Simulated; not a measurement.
Start from `C=N[SiH](N)Cl` and change one atom or group to get `C=N[SiH]([SiH3])Cl`.

PBE0-D4/def2-TZVP geometries, multiplicity 1. Each molecule was computed in one conformer, which needn't be the lowest.

```csv
property,`C=N[SiH](N)Cl`
size of the dipole moment (ωB97M-V/def2-TZVPP) / D,1.69
LUMO energy (PBE0/def2-TZVPP) / eV,-1.07
HOMO–LUMO gap (B3LYP/def2-TZVPP) / eV,5.76
HOMO energy (PBE0/def2-TZVPP) / eV,-7.30
HOMO energy (ωB97M-V/def2-TZVPP) / eV,-9.62
HOMO–LUMO gap (ωB97M-V/def2-TZVPP) / eV,10.77
```

(1) What does the change do to each property? (An estimate is asked.)

## Answers

(1) Computed: 
```
                                          property  `C=N[SiH]([SiH3])Cl`  shift
size of the dipole moment (ωB97M-V/def2-TZVPP) / D                  1.13  -0.56
                LUMO energy (PBE0/def2-TZVPP) / eV                 -1.31  -0.24
             HOMO–LUMO gap (B3LYP/def2-TZVPP) / eV                  5.78   0.02
                HOMO energy (PBE0/def2-TZVPP) / eV                 -7.55  -0.25
             HOMO energy (ωB97M-V/def2-TZVPP) / eV                 -9.86  -0.24
           HOMO–LUMO gap (ωB97M-V/def2-TZVPP) / eV                 10.72  -0.05
```

Dipoles are sizes alone; their direction can turn.

B3LYP here is the variant with VWN-RPA as its local correlation; programs differ in this.

Positive LUMOs are unbound, so they and the gaps depend on the basis.

Wall times of runs on species here (10 to 11 atoms): PBE0-D4/def2-TZVPP single point (2 runs), 2.9 to 3.9 s each; B97M-V/def2-TZVPP single point, 8 s; wB97M-V/def2-TZVPP single point (2 runs), 11 to 14 s each; PBE0-D4/def2-TZVP relaxation (2 runs), 38 to 68 s each; PBE0-D4/def2-TZVP vibrational analysis, 2.2 min. They ran on 4 threads of Arm Neoverse V1 or Arm Neoverse V2. The hosts were shared with other jobs. The program was a development build.
